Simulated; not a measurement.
Coulomb parameter of the 6d shell of the seaborgium ion Sg3+ in the model configuration [Rn] 5f14 6d2 7s1, as a second difference U = [E(n + 0.5) + E(n - 0.5) - 2 E(n)] / (0.5)^2 with all orbitals relaxed. "Bare": the charge of the atom changes with n. "Screened": the 7s shell takes up the change at fixed total charge, which measures U(6d,6d) + U(7s,7s) - 2 U(6d,7s). All-electron calculation, scalar-relativistic Kohn-Sham, LDA (Slater exchange, Perdew-Wang correlation), spin-unpolarised, spherical densities, finite nucleus; Fermi nuclear charge, rms radius 5.97 fm (estimated from 0.836 A^(1/3) + 0.57 fm). Program: a radial shooting solver on a logarithmic mesh with Libxc functionals.

case	configuration	E - E(n) (eV)
start	[Rn] 5f14 6d2 7s1	0.000
bare +0.5	[Rn] 5f14 6d2.5 7s1	-14.104
bare -0.5	[Rn] 5f14 6d1.5 7s1	16.821
screened +0.5	[Rn] 5f14 6d2.5 7s0.5	0.207
screened -0.5	[Rn] 5f14 6d1.5 7s1.5	-0.096

U(bare) = 10.869 eV, U(screened by 7s) = 0.443 eV, against the Slater integral F0(6d,6d) = 12.621 eV with frozen orbitals.

Run times: 5 timed runs behind this needed 0.18 to 0.19 s of wall time each (median 0.19 s), on one thread (processor not recorded).
